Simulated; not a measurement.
Consider the formal exchange of groups at the Al–C bond: `B[O][AlH][CH2]S` + CH₃NH₂ → `B[O][AlH][CH3]` + `NCS`.

Calculated with an electronic-structure code (gas phase, PBE0-D4/def2-TZVP geometries, no zero-point term in ΔE). CCSD(T)/CBS is the MP2 limit (def2-TZVPP, def2-QZVPP) plus CCSD(T) − MP2 in def2-TZVPP, frozen cores. Each species was taken in one conformer, which may not be the lowest.

```json
{"species": "`B[O][AlH][CH2]S`", "MP2/def2-QZVPP energy (Eh)": "-781.37306"}
{"species": "CH₃NH₂", "MP2/def2-QZVPP energy (Eh)": "-95.69294"}
{"species": "`B[O][AlH][CH3]`", "MP2/def2-QZVPP energy (Eh)": "-383.64134"}
{"species": "`NCS`", "MP2/def2-QZVPP energy (Eh)": "-493.42883"}
```

Problem. Work out ΔE.

Solution. ΔE = (-383.64134) + (-493.42883) − (-781.37306) − (-95.69294) = -0.00417 Eh = -10.9 kJ/mol. CCSD(T)/CBS gives -10.6 kJ/mol.

Largest T1 diagnostic among the species: 0.013.

In def2-TZVPP, CCSD(T) changes the Hartree–Fock value by −3.1 kJ/mol (the triples alone add −0.7 kJ/mol) and MP2 changes it by −3.5 kJ/mol. The D4 term adds +3.0 kJ/mol with B3LYP and +1.8 kJ/mol with PBE0; it sums over pairs of atoms, weighted by their polarisabilities, and B3LYP, whose exchange is more repulsive, gets the larger term.

B3LYP here is the variant with VWN-RPA as its local correlation; programs differ in this.

Wall-clock times of runs on species here (7 to 11 atoms): PBE0-D4/def2-TZVPP single point (4 runs), 1.1 to 3.3 s each on 2 to 4 threads; PBE0-D4/def2-TZVP vibrational analysis (3 runs), 25 s to 2.2 min each on 2 threads. They ran on Arm Neoverse V1 or Arm Neoverse V2 (where recorded). Some hosts were shared, and the program was a development build.
